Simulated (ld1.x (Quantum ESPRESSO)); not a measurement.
# Reading a pseudo-wave (protactinium (Pa))

Columns: radius, all-electron u(r) and pseudo u(r) of the 6d shell (level -2.51 eV) of protactinium in the configuration [Xe] 4f14 5d10 6s2 5f2 6p6 6d1 7s2 7p0; LDA (PZ), scalar-relativistic, TM scheme, ld1.x (Quantum ESPRESSO) 7.5.

| r (bohr) | all-electron | pseudo |
| --- | --- | --- |
| 0.188 | -0.0720 | -0.0014 |
| 0.375 | -0.0754 | -0.0109 |
| 0.562 | 0.1936 | -0.0350 |
| 0.750 | 0.2586 | -0.0774 |
| 0.938 | 0.1501 | -0.1379 |
| 1.125 | -0.0212 | -0.2123 |
| 1.312 | -0.1905 | -0.2942 |
| 1.500 | -0.3320 | -0.3760 |
| 1.688 | -0.4382 | -0.4498 |
| 1.875 | -0.5113 | -0.5096 |
| 2.062 | -0.5574 | -0.5527 |
| 2.250 | -0.5826 | -0.5790 |
| 2.438 | -0.5917 | -0.5901 |
| 2.625 | -0.5891 | -0.5888 |
| 2.812 | -0.5783 | -0.5784 |
| 3.000 | -0.5616 | -0.5618 |
| 3.188 | -0.5412 | -0.5412 |
| 3.375 | -0.5183 | -0.5184 |
| 3.562 | -0.4941 | -0.4941 |
| 3.750 | -0.4690 | -0.4690 |
| 3.938 | -0.4437 | -0.4437 |
| 4.125 | -0.4187 | -0.4187 |
| 4.312 | -0.3942 | -0.3942 |
| 4.500 | -0.3703 | -0.3703 |
| 4.688 | -0.3471 | -0.3471 |
| 4.875 | -0.3250 | -0.3250 |

(1) How many radial nodes do the two functions have?

(2) Where does each function peak?

(3) Is the pseudo-wave norm-conserving?

## Answers

(1) The all-electron 6d function has n − l − 1 = 3 (the table is too coarse to show those close to the nucleus); the pseudo-wave has 0, since the states of the same l below it are removed with the core.

(2) Outermost all-electron maximum near 2.44 bohr, pseudo maximum near 2.44 bohr (to the table’s step).

(3) Yes: the TM scheme keeps the norm inside the radius equal to the all-electron one, which fixes the energy derivative of the logarithmic derivative at the level.

Cost: the run behind this took 2.6 s (wall time) on one thread (processor not recorded).
